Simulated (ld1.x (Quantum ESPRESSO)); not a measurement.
PBE TM dataset for C, non-relativistic all-electron reference.

| Property | Result |
| --- | --- |
| Element | C (Z = 6) |
| Generator | ld1.x (Quantum ESPRESSO) 7.5 |
| Type | norm-conserving Troullier–Martins (Kleinman–Bylander form) |
| Functional | PBE |
| Relativity | non-relativistic |
| Frozen core | [He] |
| Valence charge | 4 |
| Reference configuration | 2s2 2p2 |
| Partial waves | 2p (bound): rc 3.15 bohr; 2s (bound): rc 1.20 bohr |
| Local potential | the s channel |
| Core correction | a·sin(br)/r model core inside 1.10 bohr |

All-electron outer shells of the reference configuration (PBE, non-relativistic, ld1.x):

```json
{"shell": "2s", "level (eV)": "-13.74", "outermost node (bohr)": "0.38", "outermost maximum (bohr)": "1.22"}
{"shell": "2p", "level (eV)": "-5.29", "outermost node (bohr)": "–", "outermost maximum (bohr)": "1.20"}
```

What the tests gave:

```json
{"Cutoffs needed": "35 Ry and 90 Ry (the cutoffs (Ry, on a coarse ladder) from which the occupation-weighted sum of valence levels, in a spherical-Bessel basis at the reference potential, stays within 10 and 1 mRy of its value at 400 Ry)", "Ghost test": "no extra level below or beside the all-electron valence levels (p, s, d, f tested) (spherical-Bessel basis up to 400 Ry, 20 bohr box)", "Largest excitation error": "+2553 meV (all-electron minus pseudo) for 2s1 2p0, out of 7 test configurations"}
```

Generation and tests took about 0.6 s on one core of a shared server CPU.
